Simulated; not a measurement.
The numbers below are computed, except where a source is named.
Polarisability of neutral bromine, [Ar] 3d10 4s2 4p5, at imaginary frequency. Level of theory: scalar-relativistic Kohn-Sham, LDA (Slater exchange, Perdew-Wang correlation), spin-unpolarised, spherical densities, finite nucleus; Fermi nuclear charge, rms radius 4.1629 fm (a radial shooting solver on a logarithmic mesh with Libxc functionals). Response by self-consistent Sternheimer equations with the Hartree and adiabatic LDA kernel, the relativistic mass of each level held fixed and spin-orbit coupling left out.

| w (hartree) | alpha1(iw) (bohr^3) |
|---|---|
| 0.00266 | 22.28 |
| 0.0143 | 22.26 |
| 0.0360 | 22.12 |
| 0.0697 | 21.69 |
| 0.118 | 20.70 |
| 0.186 | 18.85 |
| 0.280 | 16.03 |
| 0.413 | 12.51 |
| 0.605 | 8.833 |
| 0.892 | 5.586 |
| 1.35 | 3.147 |
| 2.12 | 1.579 |
| 3.59 | 0.7064 |
| 6.94 | 0.2668 |
| 17.5 | 0.06366 |

Static values: alpha1 = 22.28 bohr^3 (3.302 angstrom^3; uncoupled 33.76). C6 = 180.4, triple-dipole C9 = 2881 atomic units. One-pole (London) frequency 4 C6 / (3 alpha1^2) = 0.484 hartree, against 0.294 for minus the highest occupied eigenvalue. Recommended static value: 21 bohr^3 (Schwerdtfeger and Nagle, 2023 table).

Beside tabulated values, note that spin-unpolarised runs miss the spin-polarisation part of the exchange energy of open shells.

Time and hardware: the calculation behind this took 1 s of wall time on one thread (processor not recorded).
